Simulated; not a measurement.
Consider the hydrogenolysis of the Si–Al bond: `F[SiH]([AlH2])[AlH][Cl]` + H₂ → `F[SiH2][AlH2]` + `[AlH2][Cl]`.

Calculated with an electronic-structure code (gas phase, PBE0-D4/def2-TZVP geometries, no zero-point term in ΔE). CBS: MP2 limit from def2 TZ/QZ plus the TZ coupled-cluster correction, frozen cores. This one scheme is used for every species. DFT in def2-TZVPP. Each species was taken in one conformer, which may not be the lowest. Close contacts that the SMILES don't draw, and that count in the energies: Cl···Al 2.51 Å in `F[SiH]([AlH2])[AlH][Cl]`.

`F[SiH]([AlH2])[AlH][Cl]`:

Cartesian coordinates in Å:
```
F 2.638 -0.502 0.424
Si 1.258 0.328 0.324
Al -0.297 0.095 -1.600
Al -0.605 -0.480 1.666
Cl -2.098 0.133 0.144
H 1.551 1.721 0.780
H -0.697 1.362 -2.466
H -0.460 -1.395 -2.129
H -1.290 -1.263 2.858
```

H₂:

Cartesian coordinates in Å:
```
H -0.255 -0.062 0.265
H 0.255 0.062 -0.265
```

`F[SiH2][AlH2]`:

Z-matrix (Å, degrees):
```
Si
Al 1 2.468
F 1 1.613 2 111.5
H 1 1.492 2 112.3 3 -120.0
H 1 1.492 2 112.2 3 120.0
H 2 1.589 1 118.2 3 179.8
H 2 1.587 1 121.9 3 -0.2
```

`[AlH2][Cl]`:

```xyz
4

Al    0.043    0.129    0.084
Cl   -0.522   -1.563   -1.018
H    -0.449    1.533   -0.434
H     0.928   -0.100    1.367
```

CCSD(T)/CBS gives +1.4 kcal/mol.

Q: Another level gave -5.4 kcal/mol. Which?
A. BHLYP/def2-TZVPP
B. PBE0-D4/def2-TZVPP
C. CCSD/def2-TZVPP
D. BLYP-D4/def2-TZVPP

A: A. BHLYP -5.4, CCSD/def2-TZVPP -2.0, BLYP-D4 2.6, PBE0-D4 5.1 kcal/mol.

Largest T1 diagnostic among the species: 0.013.

From r2SCAN to r2SCAN0 (25 % exact exchange), in def2-TZVPP and without D4, ΔE moves by −1.7 kcal/mol. Leaving LDA and LC-ωPBE aside and taking each functional with its dispersion term where it has one, the values, not all of them listed here, spread over 9.5 kcal/mol, from CAM-B3LYP-D4 to PBE-D4. LDA lies +4.2 kcal/mol from PBE without D4.

CCSD(T)/CBS has its own doubt, a few kJ/mol and more with outer-core shells, so smaller differences from it don't rank the levels.

Wall-clock times of runs on species here (2 to 9 atoms): BLYP-D4/def2-TZVPP single point (4 runs), 0.1 to 3 s each; PBE0-D4/def2-TZVPP single point (4 runs), 0.05 to 4.4 s each; CAM-B3LYP-D4/def2-TZVPP single point (4 runs), 0.1 to 5.5 s each; LC-wPBE/def2-TZVPP single point (3 runs), 0.55 to 3.5 s each; PBE0-D4/def2-TZVP relaxation (4 runs), 0.15 to 39 s each; PBE0-D4/def2-TZVP vibrational analysis (4 runs), 0.15 s to 2.7 min each. They ran on 2 to 4 threads of Arm Neoverse V1 or Arm Neoverse V2 (where recorded). Some hosts were shared with other jobs. The program was a development build.
